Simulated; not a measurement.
Geometry (Å), basis def2-SVP:
```xyz
9

C     -2.33941    -0.19896     0.00707
C     -1.04143     0.21916     0.06989
C      0.15192    -0.51386    -0.11470
C      1.41580     0.05657    -0.01813
N      2.48810     0.52296     0.06000
H     -3.15695     0.49041     0.17413
H     -2.59840    -1.23044    -0.21107
H     -0.88897     1.27546     0.29570
H      0.10634    -1.57358    -0.34355
```

Output of a run of the program:

```
WARN dft: RAYON_NUM_THREADS=4 ignored (pool sized by the plan → 4); use --threads N
Functional definition: PBE0
integrals: 0.03 GiB planned
1036 factors; their error is unknown
mean field: 0.27 GiB planned
mean field evaluation 1: about -5687.5927 eV, gradient 3.9e1 eV
mean field evaluation 2: about -5683.7145 eV, gradient 5.8e1 eV
mean field evaluation 4: about -5691.2944 eV, gradient 2.8e0 eV
mean field evaluation 8: about -5691.3049 eV, gradient 2.4e-1 eV
mean field evaluation 16: about -5691.3050 eV, gradient 5.4e-5 eV
mean field -5691.30499913 eV, -209.1516010129 hartree, gradient 5.4e-5 eV, S^2 0.000000; 0 other end points of the search recorded, 0 dependent functions left out
reference -5691.30501881 eV, -209.1516017360 hartree; 18, 18 occupied and 72, 72 virtual orbitals, 1036 factors
Total energy: -5691.30501881 eV, -209.1516017360 hartree
```

Q: Write an input that produces this run.

A: One answer among several that fit: 
Input:
```yaml
crystal:
  periodic: [false, false, false]
  atoms:
    - {symbol: C, position_ang: [-2.33940638, -0.19896467, 0.00707298]}
    - {symbol: C, position_ang: [-1.04142932, 0.21915911, 0.06988788]}
    - {symbol: C, position_ang: [0.15191927, -0.51386040, -0.11470472]}
    - {symbol: C, position_ang: [1.41580073, 0.05657221, -0.01812593]}
    - {symbol: N, position_ang: [2.48809721, 0.52295882, 0.06000096]}
    - {symbol: H, position_ang: [-3.15695068, 0.49041244, 0.17413273]}
    - {symbol: H, position_ang: [-2.59840437, -1.23043960, -0.21106744]}
    - {symbol: H, position_ang: [-0.88897031, 1.27545564, 0.29569869]}
    - {symbol: H, position_ang: [0.10633907, -1.57357774, -0.34355194]}
basis:
  gaussian:
    orbitals: def2-SVP
hamiltonian:
  xc: {name: PBE0}
total_charge: -1
```
